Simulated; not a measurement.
Relaxation of tetramethyldisiloxane (intended: SMILES C[SiH](C)O[SiH](C)C; positions of O4 and Si5 exchanged; pre-relaxed with GFN2-xTB). Method: B3LYP (VWN5)/def2-SVP, restricted.

Input:
```yaml
crystal:
  periodic: [false, false, false]
  atoms:
    - { symbol: C, position_ang: [-0.793599, -0.170308, -1.726138] }
    - { symbol: Si, position_ang: [0.416838, 1.093164, -0.935983] }
    - { symbol: C, position_ang: [1.734696, 1.443384, -2.272616] }
    - { symbol: O, position_ang: [-0.023678, -0.799261, 1.931388] }
    - { symbol: Si, position_ang: [1.623419, -0.020846, 0.642467] }
    - { symbol: C, position_ang: [-1.060633, 0.096512, 2.248476] }
    - { symbol: C, position_ang: [-0.478423, -2.056477, 1.494259] }
    - { symbol: H, position_ang: [-0.339679, -1.152583, -1.829945] }
    - { symbol: H, position_ang: [-1.695722, -0.28621, -1.128385] }
    - { symbol: H, position_ang: [-1.105728, 0.146708, -2.716066] }
    - { symbol: H, position_ang: [-0.424473, 2.331205, -0.970991] }
    - { symbol: H, position_ang: [2.455877, 2.174548, -1.918062] }
    - { symbol: H, position_ang: [1.292454, 1.833906, -3.183279] }
    - { symbol: H, position_ang: [2.2861, 0.544976, -2.535375] }
    - { symbol: H, position_ang: [1.817585, 0.965577, 1.749479] }
    - { symbol: H, position_ang: [-1.701541, 0.282484, 1.381399] }
    - { symbol: H, position_ang: [-1.66748, -0.296947, 3.070094] }
    - { symbol: H, position_ang: [-0.589617, 1.026464, 2.554886] }
    - { symbol: H, position_ang: [0.407468, -2.646491, 1.275015] }
    - { symbol: H, position_ang: [-1.088995, -1.964115, 0.591666] }
    - { symbol: H, position_ang: [-1.064647, -2.545664, 2.27773] }
basis:
  gaussian: { orbitals: def2-SVP }
hamiltonian:
  xc: b3lyp5
magnetization:
  spin_polarized: false
relax:
  f_tol: 0.004
  max_steps: 150
  escape_saddle: false
```

Output:

```
[...]
integrals: 0.23 GiB planned
1911 factors; integrals over basis functions are off by at most 3.8e-4 eV
mean field: 1.31 GiB planned
mean field evaluation 128: about -22161.5990 eV, gradient 6.1e-4 eV
mean field -22161.59897992 eV, -814.4237408406 hartree, gradient 1.9e-5 eV, S^2 0.000000; 0 other end points of the search recorded, 0 dependent functions left out
the calculation of the forces begins
reference -22161.59930398 eV, -814.4237527498 hartree; 37, 37 occupied and 139, 139 virtual orbitals, 1911 factors
relax step  20: F+E_penalty+E_count = -22161.59897992 eV  Δ(F+E_penalty+E_count) = -3.162e-5 eV  max|allowed force component| = 3.981e-3 eV/Å  Δτ_max = 0.0123 Å  (23 SCF iters, accepted)
these checks for a lower state are left out or cut short: starts, cluster_reference, orbital_swaps, neighbouring_geometries, increment
integrals: 0.23 GiB planned
1911 factors; integrals over basis functions are off by at most 3.8e-4 eV
mean field: 1.31 GiB planned
mean field -22161.59897015 eV, -814.4237404816 hartree, gradient 1.5e-5 eV, S^2 0.000000; 0 other end points of the search recorded, 0 dependent functions left out
the calculation of the forces begins
reference -22161.59929421 eV, -814.4237523906 hartree; 37, 37 occupied and 139, 139 virtual orbitals, 1911 factors
relax step  21: F+E_penalty+E_count = -22161.59897015 eV  Δ(F+E_penalty+E_count) = +9.769e-6 eV  max|allowed force component| = 9.069e-3 eV/Å  Δτ_max = 0.0129 Å  (23 SCF iters, rejected (line search))
these checks for a lower state are left out or cut short: starts, cluster_reference, orbital_swaps, neighbouring_geometries, increment
integrals: 0.23 GiB planned
1911 factors; integrals over basis functions are off by at most 3.8e-4 eV
mean field: 1.31 GiB planned
mean field -22161.59899432 eV, -814.4237413700 hartree, gradient 2.2e-5 eV, S^2 0.000000; 0 other end points of the search recorded, 0 dependent functions left out
the calculation of the forces begins
reference -22161.59931834 eV, -814.4237532773 hartree; 37, 37 occupied and 139, 139 virtual orbitals, 1911 factors
relax step  22: F+E_penalty+E_count = -22161.59899432 eV  Δ(F+E_penalty+E_count) = -1.441e-5 eV  max|allowed force component| = 2.793e-3 eV/Å  Δτ_max = 0.0063 Å  (21 SCF iters, accepted)
these checks for a lower state are left out or cut short: starts, cluster_reference, orbital_swaps, neighbouring_geometries, increment
integrals: 0.23 GiB planned
1911 factors; integrals over basis functions are off by at most 3.8e-4 eV
mean field: 1.31 GiB planned
mean field -22161.59899593 eV, -814.4237414290 hartree, gradient 7.7e-5 eV, S^2 0.000000; 0 other end points of the search recorded, 0 dependent functions left out
the calculation of the forces begins
reference -22161.59931983 eV, -814.4237533321 hartree; 37, 37 occupied and 139, 139 virtual orbitals, 1911 factors
relax step  23: F+E_penalty+E_count = -22161.59899593 eV  Δ(F+E_penalty+E_count) = -1.605e-6 eV  max|allowed force component| = 1.073e-2 eV/Å  Δτ_max = 0.0182 Å  (26 SCF iters, accepted)
these checks for a lower state are left out or cut short: starts, cluster_reference, orbital_swaps, neighbouring_geometries, increment
integrals: 0.23 GiB planned
1911 factors; integrals over basis functions are off by at most 3.8e-4 eV
mean field: 1.31 GiB planned
mean field -22161.59901255 eV, -814.4237420399 hartree, gradient 6.9e-6 eV, S^2 0.000000; 0 other end points of the search recorded, 0 dependent functions left out
the calculation of the forces begins
reference -22161.59933644 eV, -814.4237539428 hartree; 37, 37 occupied and 139, 139 virtual orbitals, 1911 factors
relax step  24: F+E_penalty+E_count = -22161.59901255 eV  Δ(F+E_penalty+E_count) = -1.662e-5 eV  max|allowed force component| = 7.637e-3 eV/Å  Δτ_max = 0.0035 Å  (23 SCF iters, accepted)
these checks for a lower state are left out or cut short: starts, cluster_reference, orbital_swaps, neighbouring_geometries, increment
integrals: 0.23 GiB planned
1911 factors; integrals over basis functions are off by at most 3.8e-4 eV
mean field: 1.32 GiB planned
mean field -22161.59901993 eV, -814.4237423110 hartree, gradient 4.0e-5 eV, S^2 0.000000; 0 other end points of the search recorded, 0 dependent functions left out
the calculation of the forces begins
reference -22161.59934379 eV, -814.4237542128 hartree; 37, 37 occupied and 139, 139 virtual orbitals, 1911 factors
relax step  25: F+E_penalty+E_count = -22161.59901993 eV  Δ(F+E_penalty+E_count) = -7.377e-6 eV  max|allowed force component| = 4.065e-3 eV/Å  Δτ_max = 0.0021 Å  (20 SCF iters, accepted)
these checks for a lower state are left out or cut short: starts, cluster_reference, orbital_swaps, neighbouring_geometries, increment
integrals: 0.23 GiB planned
1911 factors; integrals over basis functions are off by at most 3.8e-4 eV
mean field: 1.31 GiB planned
mean field evaluation 160: about -22161.5990 eV, gradient 6.5e-5 eV
mean field -22161.59902350 eV, -814.4237424424 hartree, gradient 7.5e-5 eV, S^2 0.000000; 0 other end points of the search recorded, 0 dependent functions left out
the calculation of the forces begins
reference -22161.59934732 eV, -814.4237543425 hartree; 37, 37 occupied and 139, 139 virtual orbitals, 1911 factors
relax step  26: F+E_penalty+E_count = -22161.59902350 eV  Δ(F+E_penalty+E_count) = -3.576e-6 eV  max|allowed force component| = 1.480e-3 eV/Å  Δτ_max = 0.0037 Å  (20 SCF iters, accepted)
these checks for a lower state are left out or cut short: starts, cluster_reference, orbital_swaps, neighbouring_geometries, increment
integrals: 0.23 GiB planned
1911 factors; integrals over basis functions are off by at most 3.8e-4 eV
mean field: 1.32 GiB planned
mean field -22161.59902568 eV, -814.4237425226 hartree, gradient 7.3e-6 eV, S^2 0.000000; 0 other end points of the search recorded, 0 dependent functions left out
the calculation of the forces begins
reference -22161.59934946 eV, -814.4237544209 hartree; 37, 37 occupied and 139, 139 virtual orbitals, 1911 factors
relax step  27: F+E_penalty+E_count = -22161.59902568 eV  Δ(F+E_penalty+E_count) = -2.182e-6 eV  max|allowed force component| = 1.275e-3 eV/Å  Δτ_max = 0.0043 Å  (23 SCF iters, accepted)
integrals: 0.23 GiB planned
1911 factors; integrals over basis functions are off by at most 3.8e-4 eV
mean field: 1.32 GiB planned
mean field -22161.59902568 eV, -814.4237425226 hartree, gradient 7.3e-6 eV, S^2 0.000000; 1 other end points of the search recorded, 0 dependent functions left out
the calculation of the forces begins
reference -22161.59934946 eV, -814.4237544209 hartree; 37, 37 occupied and 139, 139 virtual orbitals, 1911 factors
Total energy: -22161.59934946 eV, -814.4237544209 hartree
Atom 0 at    -0.588158    -0.414883    -2.301207 Å, force    -0.000474    -0.001011     0.000124 eV/Å
Atom 1 at     0.374565     0.725643    -1.112655 Å, force    -0.000359    -0.000068     0.001275 eV/Å
Atom 2 at     1.641250     1.725071    -2.128858 Å, force     0.000638     0.000447    -0.000596 eV/Å
Atom 3 at    -0.084738    -0.771705     1.821821 Å, force    -0.000156    -0.000190    -0.000118 eV/Å
Atom 4 at     1.559354    -0.518961     0.585144 Å, force     0.000678    -0.000231    -0.000176 eV/Å
Atom 5 at    -0.846382     0.301040     2.386546 Å, force    -0.000616     0.000650    -0.000327 eV/Å
Atom 6 at    -0.772444    -2.022787     1.768347 Å, force    -0.000457    -0.001133    -0.000492 eV/Å
Atom 7 at     0.084569    -1.160136    -2.758606 Å, force    -0.000586     0.000672     0.000335 eV/Å
Atom 8 at    -1.385007    -0.968822    -1.775514 Å, force     0.000673     0.000512    -0.000314 eV/Å
Atom 9 at    -1.064598     0.158321    -3.114968 Å, force     0.000167    -0.000008    -0.000027 eV/Å
Atom 10 at    -0.638094     1.709071    -0.575187 Å, force     0.000583    -0.000467    -0.000759 eV/Å
Atom 11 at     2.158046     2.469934    -1.501675 Å, force    -0.000114    -0.000286    -0.000266 eV/Å
Atom 12 at     1.147579     2.262339    -2.956484 Å, force     0.000162     0.000147    -0.000109 eV/Å
Atom 13 at     2.408207     1.064708    -2.567870 Å, force    -0.000566     0.000265     0.000332 eV/Å
Atom 14 at     1.896251     0.747409     1.379123 Å, force    -0.000370     0.000333    -0.000070 eV/Å
Atom 15 at    -1.716050     0.535109     1.750478 Å, force     0.000441    -0.000456     0.000433 eV/Å
Atom 16 at    -1.183419     0.016318     3.397268 Å, force    -0.000001    -0.000146     0.000126 eV/Å
Atom 17 at    -0.183804     1.171667     2.442293 Å, force     0.000074    -0.000394     0.000029 eV/Å
Atom 18 at    -0.061678    -2.761756     1.376661 Å, force    -0.000624     0.000850     0.000317 eV/Å
Atom 19 at    -1.650386    -1.956460     1.102854 Å, force     0.000932     0.000167     0.000580 eV/Å
Atom 20 at    -1.094842    -2.311094     2.782507 Å, force    -0.000025     0.000346    -0.000297 eV/Å
Dipole moment:    -0.738603    -0.197587     0.533836 e Å
```

Vibrations at the relaxed geometry, end of the output:

```
Atom 15 at    -1.716050     0.535109     1.750478 Å, force     0.000222    -0.000525     0.000332 eV/Å
Atom 16 at    -1.183419     0.016318     3.397268 Å, force     0.000019    -0.000136     0.000181 eV/Å
Atom 17 at    -0.183804     1.171667     2.442293 Å, force    -0.000313    -0.000393     0.000793 eV/Å
Atom 18 at    -0.061678    -2.761756     1.376661 Å, force    -0.000650     0.000880     0.000342 eV/Å
Atom 19 at    -1.650386    -1.956460     1.102854 Å, force     0.000954     0.000130     0.000045 eV/Å
Atom 20 at    -1.094842    -2.311094     2.782507 Å, force    -0.000101     0.000323    -0.000327 eV/Å
Dipole moment:    -0.738601    -0.197586     0.533835 e Å
Vibrations: 28.16 36.99 82.00 89.75 144.37 156.27 160.61 175.43 182.73 216.22 241.04 247.10 267.01 389.12 447.17 583.63 611.70 633.68 681.42 686.10 722.50 755.77 849.56 881.77 896.65 918.75 1089.96 1152.99 1182.39 1189.88 1256.77 1263.95 1264.70 1431.13 1434.35 1434.90 1440.83 1443.14 1454.92 1457.92 1461.68 1470.27 1489.36 2005.57 2107.41 3013.72 3017.03 3018.73 3025.70 3097.64 3104.02 3104.07 3104.99 3110.63 3113.11 3162.79 3186.13 cm⁻¹, zero-point energy 4.660328 eV
```

Outcome: it stays rearranged, as the start already was (against the intended structure: lost Si2–O4, Si5–C6, Si5–C7; formed Si2–Si5, O4–C6, O4–C7); minimum. Another start of this set ends 483.9 kJ/mol lower at this level (the intended structure, SMILES C[SiH](C)O[SiH](C)C; C2). Bonds are judged by distance (1.2 times the sum of covalent radii, 1.32 for bridging hydrogen, 1.5 where pieces are held stiffly; atoms across a flat four-ring of two O, N, S or halogen bridges, and doubly bridged s-block atoms, are not joined). Atom labels in these lines count from 1, the log counts from 0.
